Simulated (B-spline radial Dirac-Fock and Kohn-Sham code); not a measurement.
**Rf⁺: photoemission with 67 eV photons**

System: the Rf⁺ ion, [Rn] 5f14 6d1 7s2 (predicted ground configuration).

Level of theory: a relativistic central-field model (Hartree-Slater potential of the initial state, Latter tail, multipole expansion of the photon field, Dirac-Fock thresholds); a radial B-spline solver. The asymmetry parameter β is from the dipole term alone. Kinetic energies are from the vacuum level. Open shells are spread statistically over j, without multiplet splitting.

The last column is dσ/dΩ = σ/(4π) · [1 − (β/2) P₂(cos θ)] at θ = 90° from the beam of unpolarised light.

```
  subshell  electrons  binding (eV)  kinetic (eV)  σ (kb)      β  dσ/dΩ (kb/sr)
O6 (5f5/2)          6         32.61         34.39    5060   0.56            460
O7 (5f7/2)          8         29.72         37.28       ?      ?              ?
P2 (6p1/2)          2         64.46          2.54    3120   1.65            350
P3 (6p3/2)          4         42.86         24.14    1350   1.85            157
P4 (6d3/2)        0.4         13.24         53.76     117   1.16           12.0
P5 (6d5/2)        0.6         12.57         54.43     132   1.57           14.6
   Q1 (7s)          2         14.05         52.95    43.8  -0.69           2.88
```

Problem. What are σ and β for O7 (5f7/2)?

Solution. σ = 8210 kb, the largest of all subshells and 46 % of the total, and β = 0.43, which gives dσ/dΩ = 723 kb/sr.

At such low photon energies correlation between channels can change these cross sections by tens of per cent.

Run: 16 s of CPU time on 1 thread of Neoverse-N1 (shared host), peak memory 0.50 GiB.

Values without a named source are computed, but for edge energies of neutral atoms, which are taken from tables.
